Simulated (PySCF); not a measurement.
CH3Si, SMILES [SiH]=C (connectivity only; charge and spin as stated), charge +1, multiplicity 1. Atoms are numbered in the order given.

```xyz
5

C      0.0000     0.0000    -1.0999
Si     0.0000     0.0000     0.5632
H      0.0000     0.9337    -1.6613
H      0.0000    -0.9337    -1.6613
H      0.0000     0.0000     2.0380
```
Charge +1, spin multiplicity 1.

Geometry: r2SCAN-D4/def2-TZVP. A frequency run showed that this geometry is not a minimum. The multiplicity is an assumed one; other spin states were not compared. The isomer is the one that the SMILES or the coordinates give; other isomers of the formula were not compared.

Calculation: PySCF with PBE/def2-TZVPD.

Mulliken values depend strongly on the basis, most of all with diffuse functions as here. ESP charges are fitted to the potential on shells at 1.4 to 2.0 van der Waals radii. Atomic charges (e):

```
atom  meta-Löwdin    IAO  ESP fit  Mulliken
----  -----------  -----  -------  --------
C1            [?]  -0.64    -0.93     -0.21
Si2           [?]   1.02     0.97      0.49
H3            [?]   0.27     0.42      0.27
H4            [?]   0.27     0.42      0.27
H5            [?]   0.08     0.12      0.16
```

Question: Fill in the missing entries. (The exact figures need the calculation; the answer reports its results.)

Answer: 
- C1, meta-Löwdin: -0.48
- Si2, meta-Löwdin: 0.91
- H3, meta-Löwdin: 0.24
- H4, meta-Löwdin: 0.24
- H5, meta-Löwdin: 0.11
